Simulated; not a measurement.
## Nudged elastic band run: CHOSSi, charge -1

Input:

```yaml
crystal:
  periodic: [false, false, false]
  atoms:
    - { symbol: O, position_ang: [1.018602, 1.400136, 0.297275] }
    - { symbol: C, position_ang: [0.355184, 0.226144, 0.263448] }
    - { symbol: Si, position_ang: [-0.424684, -0.966012, -0.719981] }
    - { symbol: S, position_ang: [-1.317524, -2.775965, -0.269717] }
    - { symbol: H, position_ang: [0.368431, 2.115697, 0.428975] }
total_charge: -1
basis:
  gaussian: { orbitals: cc-pVDZ }
hamiltonian:
  xc: b3lyp
neb:
  order_check: false
  images: 5
  f_tol: 0.05
  max_iterations: 60
  initial_path: idpp
  final_atoms:
    - { symbol: O, position_ang: [1.01588438, 1.41725384, 0.2135324] }
    - { symbol: C, position_ang: [0.33708278, 0.31879411, -0.17663862] }
    - { symbol: Si, position_ang: [-0.38750598, -1.17834746, 0.30284279] }
    - { symbol: S, position_ang: [-1.33511334, -2.6747218, -0.76365774] }
    - { symbol: H, position_ang: [0.36966118, 2.1170213, 0.42392116] }
```

Run as:

```bash
$ dft run input.yaml --threads 1 --pin off --max-ram 2048MiB --backend cpu --events-out ev --progress --plain --runs-dir out
```

Output, in part (warnings, iteration lines, the closing report on the highest movable image, with atoms numbered from 0):

```
NEB end point (image 0): max|allowed force component| = 1.086e-2 eV/Å (the criterion of neb.relax_end_points is 1.000e-2)
NEB end point (image 6): max|allowed force component| = 5.433e-3 eV/Å (the criterion of neb.relax_end_points is 1.000e-2)
NEB iter   1: max|band force component| = 4.775e0 eV/Å  barrier→ = 0.7584 eV  barrier← = 0.7584 eV  Δτ_max = 0.0455 Å  (192 SCF iters)
NEB iter   2: max|band force component| = 1.790e0 eV/Å  barrier→ = 0.5162 eV  barrier← = 0.5162 eV  Δτ_max = 0.0382 Å  (165 SCF iters)
NEB iter   3: max|band force component| = 3.887e-1 eV/Å  barrier→ = 0.4869 eV  barrier← = 0.4869 eV  CI = image 3  Δτ_max = 0.0315 Å  (165 SCF iters)
NEB iter   4: max|band force component| = 2.292e-1 eV/Å  barrier→ = 0.4820 eV  barrier← = 0.4820 eV  CI = image 3  Δτ_max = 0.0898 Å  (168 SCF iters)
NEB iter   5: max|band force component| = 5.067e-1 eV/Å  barrier→ = 0.4484 eV  barrier← = 0.4484 eV  CI = image 3  Δτ_max = 0.0451 Å  (165 SCF iters)
NEB iter   6: max|band force component| = 6.396e-1 eV/Å  barrier→ = 0.4205 eV  barrier← = 0.4205 eV  CI = image 3  Δτ_max = 0.0891 Å  (167 SCF iters)
NEB iter   7: max|band force component| = 7.168e-1 eV/Å  barrier→ = 0.3560 eV  barrier← = 0.3560 eV  CI = image 3  Δτ_max = 0.1217 Å  (167 SCF iters)
NEB iter   8: max|band force component| = 5.648e-1 eV/Å  barrier→ = 0.3180 eV  barrier← = 0.3180 eV  CI = image 3  Δτ_max = 0.0626 Å  (171 SCF iters)
NEB iter   9: max|band force component| = 1.762e-1 eV/Å  barrier→ = 0.3043 eV  barrier← = 0.3043 eV  CI = image 3  Δτ_max = 0.0382 Å  (168 SCF iters)
NEB iter  10: max|band force component| = 6.996e-1 eV/Å  barrier→ = 0.3220 eV  barrier← = 0.3220 eV  CI = image 3  Δτ_max = 0.0194 Å  (158 SCF iters)
NEB iter  11: max|band force component| = 3.677e-1 eV/Å  barrier→ = 0.3064 eV  barrier← = 0.3064 eV  CI = image 3  Δτ_max = 0.0201 Å  (147 SCF iters)
NEB iter  12: max|band force component| = 5.014e-2 eV/Å  barrier→ = 0.3020 eV  barrier← = 0.3020 eV  CI = image 3  Δτ_max = 0.0034 Å  (143 SCF iters)
NEB iter  13: max|band force component| = 2.190e-2 eV/Å  barrier→ = 0.3019 eV  barrier← = 0.3019 eV  CI = image 3  Δτ_max = 0.0000 Å  (262 SCF iters)
Total energy: -21812.61094127 eV, -801.5986669730 hartree
Atom 0 at     1.060096     1.483422     0.125508 Å, force     0.007420     0.021899     0.002162 eV/Å
Atom 1 at     0.628091     0.181824    -0.006987 Å, force    -0.003141    -0.016575    -0.001736 eV/Å
Atom 2 at    -0.677474    -0.884239    -0.072809 Å, force    -0.001054     0.001841     0.000264 eV/Å
Atom 3 at    -1.295463    -2.835333    -0.272679 Å, force     0.000233     0.003745     0.000411 eV/Å
Atom 4 at     0.284758     2.054326     0.226967 Å, force    -0.003459    -0.010909    -0.001100 eV/Å
Dipole moment:    -0.098741     0.749968     0.091960 e Å
```

It converged. A vibrational analysis at the climbing image gives one clearly imaginary mode, 459i cm⁻¹: a first-order saddle point. Limits of this set-up: an anion without diffuse functions, the dipole of an ion depends on the origin.

Final band (atoms are numbered from 1 in the order of the input):

```json
{"image": "0", "path coordinate (Å)": "0.00", "energy (kcal/mol)": "0.0", "dihedral H5–O1–C2–Si3 (°)": "92"}
{"image": "1", "path coordinate (Å)": "0.25", "energy (kcal/mol)": "1.0", "dihedral H5–O1–C2–Si3 (°)": "72"}
{"image": "2", "path coordinate (Å)": "0.51", "energy (kcal/mol)": "4.4", "dihedral H5–O1–C2–Si3 (°)": "42"}
{"image": "3", "path coordinate (Å)": "0.76", "energy (kcal/mol)": "7.0", "dihedral H5–O1–C2–Si3 (°)": "0"}
{"image": "4", "path coordinate (Å)": "1.01", "energy (kcal/mol)": "4.4", "dihedral H5–O1–C2–Si3 (°)": "-42"}
{"image": "5", "path coordinate (Å)": "1.26", "energy (kcal/mol)": "1.0", "dihedral H5–O1–C2–Si3 (°)": "-72"}
{"image": "6", "path coordinate (Å)": "1.52", "energy (kcal/mol)": "0.0", "dihedral H5–O1–C2–Si3 (°)": "-92"}
```

Time of the run: 89 s on 1 CPU thread of a shared host.
